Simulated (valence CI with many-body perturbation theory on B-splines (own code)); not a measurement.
## Level structure of Cn LXXIV

Computed by configuration interaction combined with many-body perturbation theory (CI+MBPT): three valence electrons over a frozen Dirac-Fock core [Kr], radial functions for each j: 7 s, 7 p, 8 d, 6 f, 4 g, 1 h, with the one-electron correlation potential Σ1 (screened to all orders), the two-electron term Σ2, the three-electron term Σ3, Breit, model QED; selected single and double excitations, second order for the rest, scaled by the run's own slope (own B-spline code, finite nucleus).

No measured spectrum was set against this ion. As an estimate, large intervals hold to a few tenths of a per cent, small ones and those within an open d or f shell to about a per cent. The list stops below the first excitations out of the core. Only levels of the ground parity were solved; by the run's estimate the other parity begins above the list, which can be wrong where configurations are misplaced. The start configuration was taken from a lighter ion of the sequence.

Levels 1 to 7 of 7, with energies above the lowest level, (4d3/2^3) J=3/2. "Leading %" is the weight of the configuration and term that name the level; weights of strongly mixed levels are sums over their largest components and can fall short, so below about 35 % the name and the second component can differ from the true leading terms, or belong to a minority configuration. In the jj column 3d3/2^4 stands for four electrons in 3d with j = 3/2.

| No. | Configuration | Term | J | E (cm⁻¹) | Leading % | g | Second component | Leading jj |
| --- | --- | --- | --- | --- | --- | --- | --- | --- |
| 1 | 4d3 | 2D | 3/2 | 0 | 44 | 0.765 | 37 % 4d3 4F | 4d3/2^3 (100 %) |
| 2 | 4d3 | 4F | 5/2 | 1241900 | 77 | 1.059 | 20 % 4d3 2D | 4d3/2^2 4d5/2 (100 %) |
| 3 | 4d3 | 4P | 3/2 | 1271500 | 38 | 1.142 | 35 % 4d3 4F | 4d3/2^2 4d5/2 (100 %) |
| 4 | 4d3 | 2H | 9/2 | 1298700 | 51 | 1.015 | 40 % 4d3 2G | 4d3/2^2 4d5/2 (100 %) |
| 5 | 4d3 | 2G | 7/2 | 1303800 | 51 | 1.023 | 26 % 4d3 2F | 4d3/2^2 4d5/2 (100 %) |
| 6 | 4d3 | 4P | 1/2 | 1303900 | 55 | 1.752 | 45 % 4d3 2P | 4d3/2^2 4d5/2 (100 %) |
| 7 | 4d3 | 2D | 5/2 | 1443700 | 54 | 1.185 | 25 % 4d3 2F | 4d3/2^2 4d5/2 (100 %) |

The ionisation energy to 4d2 3F_2 of the next ion comes out as 5688.2 eV. All 7 levels together are meant to be complete up to 2024700 cm⁻¹.

Time and hardware: the calculation behind this needed 28 s on one thread of Arm Neoverse V2. The host was shared, so the time is rough.
